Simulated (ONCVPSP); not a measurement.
**Before and after: ONCV potential for polonium (Po)**

```
Element                 : polonium (Po)
Generator               : ONCVPSP 4.0.1
Type                    : optimised norm-conserving Vanderbilt (ONCV)
Functional              : PBE
Relativity              : fully relativistic
Frozen core             : [Xe] 4f14
Valence charge          : 16
Reference configuration : 5d10 6s2 6p4
Partial waves           : 6s: rc 1.90 bohr, ncon 4, nbas 8, qcut 3.3 1/bohr, local; 6p: rc 2.40 bohr, ncon 3, nbas 6, qcut 3.2 1/bohr, 3 projectors, debl 3.9 Ha; 5d: rc 1.90 bohr, ncon 4, nbas 8, qcut 8.9 1/bohr, 3 projectors, debl 0.4 Ha
Local potential         : the s channel
Core correction         : Teter function, fcfact 3.75, rcfact 1.2
```

Open shells are filled in proportion to 2j + 1.

In the d channel the program set the typed energies aside and used -1.163, 0.250, 0.650 Ha (j = l + 1/2; the other j can differ).

All-electron outer shells of the reference configuration (PBE, scalar-relativistic, ld1.x):

```json
{"shell": "5s", "level (eV)": "-171.91", "outermost node (bohr)": "0.43", "outermost maximum (bohr)": "0.76"}
{"shell": "5p", "level (eV)": "-106.19", "outermost node (bohr)": "0.47", "outermost maximum (bohr)": "0.83"}
{"shell": "5d", "level (eV)": "-33.23", "outermost node (bohr)": "0.50", "outermost maximum (bohr)": "0.99"}
{"shell": "6s", "level (eV)": "-16.91", "outermost node (bohr)": "0.96", "outermost maximum (bohr)": "1.79"}
{"shell": "6p", "level (eV)": "-5.62", "outermost node (bohr)": "1.11", "outermost maximum (bohr)": "2.30"}
```

Change: core correction Teter function, fcfact 3.75, rcfact 1.28.

Cutoffs: the cutoffs (Ha) at which the residual kinetic energy of the hardest occupied pseudo-wave falls to 1 and 0.1 mHa per electron; they do not see the model core or the augmentation charge, which bear on the density cutoff. Errors are all-electron minus pseudo energies relative to the spin-unpolarised reference configuration.

Q: How do hardness, ghosts and transferability respond?

A: The potential gets neither clearly harder nor softer (27 Ha and 46 Ha → 27 Ha and 46 Ha); the errors of the 4 common tests hardly move; neither file shows a bound ghost. A model core, the more so a compact one, raises the density cutoff, which this test does not measure.

```csv
quantity,base,changed
"cutoff, loose",27 Ha,27 Ha
"cutoff, tight",46 Ha,46 Ha
bound ghosts,none,none
GHOST(+) flags under 300 eV,none,none
"error for 5d10 6s2 6p3, meV [ΔE 9.39 eV]",+0.3,+0.3
"error for 5d10 6s2 6p2, meV [ΔE 26.58 eV]",-1.8,-2.0
"error for 5d10 6s2 6p1, meV [ΔE 52.33 eV]",-8.8,-9.7
"error for 5d9 6s2 6p5, meV [ΔE 28.95 eV]",-101,-107
s: phases at 1.93 bohr within 0.05 rad from the reference energy up to (Ha; the scan ends near 5),2.0,2.0
p3/2: phases at 2.43 bohr within 0.05 rad from the reference energy up to (Ha; the scan ends near 5),to the end of the scan,to the end of the scan
p1/2: phases at 2.43 bohr within 0.05 rad from the reference energy up to (Ha; the scan ends near 5),to the end of the scan,to the end of the scan
d5/2: phases at 1.93 bohr within 0.05 rad from the reference energy up to (Ha; the scan ends near 5),to the end of the scan,to the end of the scan
d3/2: phases at 1.93 bohr within 0.05 rad from the reference energy up to (Ha; the scan ends near 5),to the end of the scan,to the end of the scan
"rms error of d²Exc/dni dnj with the model core, mHa",4.81,4.48
```

The phases are scanned on a grid, which can step over a narrow ghost, so a range of agreement may be shorter than given.

Cost: two timed runs behind this needed 9.7 s of wall time each, on one thread (processor not recorded).
